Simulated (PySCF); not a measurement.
Multinuclear NMR of C₃H₆N₂O₂Si

Molfile (atoms numbered from 1):
```
C3H6N2O2Si
     RDKit          3D

 14 14  0  0  0  0  0  0  0  0999 V2000
    2.9795    0.0372    0.8539 N   0  0  0  0  0  0  0  0  0  0  0  0
    1.6346   -0.3398   -0.1340 Si  0  0  0  0  0  4  0  0  0  0  0  0
    0.4446    0.2597    0.8445 O   0  0  0  0  0  0  0  0  0  0  0  0
   -0.8433    0.1825    0.6152 C   0  0  0  0  0  0  0  0  0  0  0  0
   -1.9174    0.6525    1.3120 C   0  0  0  0  0  0  0  0  0  0  0  0
   -3.0529    0.3019    0.6345 N   0  0  0  0  0  0  0  0  0  0  0  0
   -2.6482   -0.3396   -0.4035 C   0  0  0  0  0  0  0  0  0  0  0  0
   -1.3049   -0.4553   -0.4887 O   0  0  0  0  0  0  0  0  0  0  0  0
    2.9498    0.8589    1.4355 H   0  0  0  0  0  0  0  0  0  0  0  0
    3.9080   -0.1262    0.5081 H   0  0  0  0  0  0  0  0  0  0  0  0
    1.5275    0.3244   -1.4370 H   0  0  0  0  0  0  0  0  0  0  0  0
    1.5252   -1.7888   -0.2568 H   0  0  0  0  0  0  0  0  0  0  0  0
   -1.9486    1.2029    2.2267 H   0  0  0  0  0  0  0  0  0  0  0  0
   -3.2546   -0.7709   -1.1726 H   0  0  0  0  0  0  0  0  0  0  0  0
  1  2  1  0
  2  3  1  0
  3  4  1  0
  4  5  2  0
  5  6  1  0
  6  7  2  0
  7  8  1  0
  8  4  1  0
  1  9  1  0
  1 10  1  0
  2 11  1  0
  2 12  1  0
  5 13  1  0
  7 14  1  0
M  END
```

Theory: GIAO PBE0/pcSseg-1 shieldings, GFN2-xTB structure, in PySCF 2.14.0 with density-fitted response routines (single conformer, one averaged value for each set of equivalent atoms, no solvent, non-relativistic Hamiltonian).

**Question.** Predict the 29Si NMR data.

**Answer.** 
```tsv
atoms	environment	σ (ppm)	δ (ppm)
Si2	silicon bonded to N, O, 2 H	374.1	-27.5
```

Shieldings were converted by a linear fit to measured shifts: 29Si (scatter 8.9 ppm rms, 25.8 ppm with the 6 outliers that the fit left out vs TMS, solution or neat liquid). Occasional misses reach two or three times the rms, and more in compound classes unlike the fitted ones.

On a 600 MHz spectrometer 29Si resonates near 119.2 MHz, so 1 ppm is 119.2 Hz.

**Question.** Predict the 15N NMR data.

**Answer.** 
```csv
atoms,environment,σ (ppm),δ (ppm)
N6,pyridine-type nitrogen of an azole,-40.2,-111.0
N1,"nitrogen bonded to Si, 2 H",258.2,-386.0
```

Shieldings were converted by a linear fit to measured shifts: 15N: δ = -148.07 − 0.921σ (rms 6.3 ppm, 71 shifts vs CH3NO2, solution or neat liquid). Occasional misses reach two or three times the rms, and more in compound classes unlike the fitted ones.

On a 300 MHz spectrometer 15N resonates near 30.4 MHz, so 1 ppm is 30.4 Hz.

**Question.** What are the 17O shifts?

**Answer.** 
```json
{"atoms": "O8", "environment": "aromatic ring oxygen", "σ (ppm)": "22.4", "δ (ppm)": "246.3"}
{"atoms": "O3", "environment": "oxygen bonded to C, Si", "σ (ppm)": "242.5", "δ (ppm)": "45.8"}
```

Shieldings were converted by a linear fit to measured shifts: 17O: δ = 266.70 − 0.911σ (rms 10.7 ppm, 155 shifts, 12.2 ppm with the 3 outliers that the fit left out vs liquid water, solution or neat liquid). Occasional misses reach two or three times the rms, and more in compound classes unlike the fitted ones.

On a 400 MHz spectrometer 17O resonates near 54.2 MHz, so 1 ppm is 54.2 Hz.

Timing: the PBE0/pcSseg-1 NMR shielding run behind this (14 atoms in its input) needed 41 s of wall time on one thread of Arm Neoverse N1, with a peak memory of 0.77 GiB. The host was shared with other jobs.
